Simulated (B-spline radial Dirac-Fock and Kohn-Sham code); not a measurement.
## Total conversion coefficients of Po against transition energy

Method: a Dirac-Hartree-Slater potential of the neutral atom with a Latter tail (no hole, which puts coefficients of high multipoles low close above an edge), finite nucleus with surface currents. Computed with a B-spline atomic structure program. Subshells within 1 keV of threshold and pair formation are left out.

| energy (keV) | E1 | E3 | M1 | M3 | M4 | M5 |
| --- | --- | --- | --- | --- | --- | --- |
| 11.5 | 8.18 | 2.99e+07 | 307 | 1.69e+08 | 6.09e+10 | 1.40e+13 |
| 12.8 | 6.14 | 1.49e+07 | 223 | 8.19e+07 | 2.48e+10 | 4.91e+12 |
| 20 | 7.37 | 2.34e+06 | 246 | 1.29e+07 | 1.31e+09 | 8.69e+10 |
| 20.3 | 7.09 | 2.14e+06 | 235 | 1.17e+07 | 1.16e+09 | 7.61e+10 |
| 20.4 | 7.00 | 2.08e+06 | 232 | 1.14e+07 | 1.12e+09 | 7.29e+10 |
| 20.5 | 6.91 | 2.02e+06 | 228 | 1.10e+07 | 1.08e+09 | 6.98e+10 |
| 22.6 | 5.35 | 1.13e+06 | 171 | 5.79e+06 | 5.04e+08 | 2.96e+10 |
| 23.2 | 4.99 | 965000 | 158 | 4.88e+06 | 4.12e+08 | 2.35e+10 |
| 25.7 | 3.81 | 524000 | 117 | 2.50e+06 | 1.87e+08 | 9.64e+09 |
| 50 | 0.640 | 10300 | 16.3 | 36800 | 1.28e+06 | 3.55e+07 |
| 50.6 | 0.619 | 9630 | 15.7 | 34200 | 1.17e+06 | 3.22e+07 |
| 52.4 | 0.564 | 7860 | 14.2 | 27600 | 911000 | 2.42e+07 |
| 100 | 0.454 | 192 | 11.3 | 704 | 10000 | 145000 |
| 200 | 0.0823 | 4.75 | 1.57 | 30.8 | 162 | 1040 |
| 243 | 0.0515 | 1.87 | 0.910 | 13.8 | 59.7 | 305 |
| 277 | 0.0379 | 1.03 | 0.634 | 8.19 | 31.5 | 140 |
| 303 | 0.0308 | 0.703 | 0.495 | 5.77 | 20.6 | 83.6 |
| 422 | 0.0147 | 0.196 | 0.202 | 1.66 | 4.69 | 14.2 |
| 494 | 0.0106 | 0.116 | 0.132 | 0.948 | 2.43 | 6.57 |
| 500 | 0.0103 | 0.111 | 0.128 | 0.909 | 2.31 | 6.20 |
| 642 | 0.00625 | 0.0530 | 0.0662 | 0.388 | 0.863 | 1.98 |
| 807 | 0.00404 | 0.0291 | 0.0364 | 0.186 | 0.372 | 0.755 |
| 1000 | 0.00273 | 0.0174 | 0.0209 | 0.0962 | 0.177 | 0.327 |
| 1440 | 0.00145 | 0.00785 | 0.00818 | 0.0337 | 0.0556 | 0.0901 |
| 1720 | 0.00107 | 0.00543 | 0.00518 | 0.0208 | 0.0329 | 0.0508 |
| 2000 | 0.000836 | 0.00400 | 0.00351 | 0.0140 | 0.0215 | 0.0320 |
| 2020 | 0.000823 | 0.00392 | 0.00343 | 0.0136 | 0.0209 | 0.0310 |
| 2200 | 0.000716 | 0.00331 | 0.00275 | 0.0109 | 0.0165 | 0.0241 |

**Question.** How fast do they fall between 2000 and 2200 keV?

**Answer.** As powers of the energy: E1 E^-1.63, E3 E^-2.00, M1 E^-2.57, M3 E^-2.59, M4 E^-2.75, M5 E^-2.96. Within one type (E or M) the higher multipoles fall faster.
